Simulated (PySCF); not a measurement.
## A survey of ¹⁵N NMR shifts

Rapidly exchanging positions averaged, isolated molecule, no relativistic terms, one conformer. Geometry from GFN2-xTB; GIAO PBE0/pcSseg-1 shieldings; PySCF 2.14.0 with density-fitted response routines.

Shieldings were converted by a linear fit to measured shifts: ¹⁵N (scatter 6.3 ppm rms vs CH3NO2, solution or neat liquid). Occasional misses reach two or three times the rms, and more in compound classes unlike the fitted ones.

(1) Give the ¹⁵N shifts of `N#C[Si](N)(N)[SiH]1CC1`, `CO[Si@@H](C)[Si@](C)(O)[SiH2]N`, `CC#CC[Si@@]1(N)CCN1C`, `CCCN[Si@H]1C=CC[SiH2]1`, `NC[C@@H]1[SiH2]C=C1CC[SiH3]`, `[SiH3]C[SiH2]c1ncn[nH]1`, `N#C[C@@H]1C[Si@H]1[SiH](N)N`.

(2) Order these by ¹⁵N shift, lowest first.
A. CC/C=C/[Si@H]1CC[SiH2]N1
B. N#Cc1pcsc1Cl
C. C/N=C\[SiH2]O[SiH3]
D. CC(C)N[Si@@H]1C=CC[SiH2]1

## Answers

(1) 
| compound | environment | δ (ppm) |
| --- | --- | --- |
| [N:1]#[C:2][Si:3]([NH2:4])([NH2:5])[SiH:6]1[CH2:7][CH2:8]1 | N1: nitrile nitrogen | -73.7 |
| [N:1]#[C:2][Si:3]([NH2:4])([NH2:5])[SiH:6]1[CH2:7][CH2:8]1 | N4/5: nitrogen bonded to Si, 2 H (×2) | -373.1 |
| CO[Si@@H](C)[Si@](C)(O)[SiH2]N | nitrogen bonded to Si, 2 H | -396.5 |
| [CH3:1][C:2]#[C:3][CH2:4][Si@@:5]1([NH2:6])[CH2:7][CH2:8][N:9]1[CH3:10] | N9: nitrogen bonded to 2 C, Si, in a 4-membered ring | -330.3 |
| [CH3:1][C:2]#[C:3][CH2:4][Si@@:5]1([NH2:6])[CH2:7][CH2:8][N:9]1[CH3:10] | N6: nitrogen bonded to Si, 2 H | -358.8 |
| CCCN[Si@H]1C=CC[SiH2]1 | nitrogen bonded to C, Si, H | -366.9 |
| NC[C@@H]1[SiH2]C=C1CC[SiH3] | amine nitrogen | -354.7 |
| [SiH3:1][CH2:2][SiH2:3][c:4]1[n:5][cH:6][n:7][nH:8]1 | N7: pyridine-type nitrogen of an azole | -83.3 |
| [SiH3:1][CH2:2][SiH2:3][c:4]1[n:5][cH:6][n:7][nH:8]1 | N5: pyridine-type nitrogen of an azole | -111.8 |
| [SiH3:1][CH2:2][SiH2:3][c:4]1[n:5][cH:6][n:7][nH:8]1 | N8: pyrrole-type ring nitrogen | -173.2 |
| [N:1]#[C:2][C@@H:3]1[CH2:4][Si@H:5]1[SiH:6]([NH2:7])[NH2:8] | N1: nitrile nitrogen | -130.0 |
| [N:1]#[C:2][C@@H:3]1[CH2:4][Si@H:5]1[SiH:6]([NH2:7])[NH2:8] | N8: nitrogen bonded to Si, 2 H | -360.9 |
| [N:1]#[C:2][C@@H:3]1[CH2:4][Si@H:5]1[SiH:6]([NH2:7])[NH2:8] | N7: nitrogen bonded to Si, 2 H | -369.3 |

(2) A (-377.6 ppm, nitrogen bonded to 2 Si, H, in a 5-membered ring), D (-346.1 ppm, nitrogen bonded to C, Si, H), B (-87.0 ppm, nitrile nitrogen), C (45.0 ppm, imine nitrogen).

Cost: 11 timed runs behind this (PBE0/pcSseg-1 NMR shielding; inputs of 9 to 24 atoms) took 21 s to 3.2 min of wall time each (median 71 s), on one thread of various Arm Neoverse and Intel Xeon processors. The hosts were shared, so the times are rough.
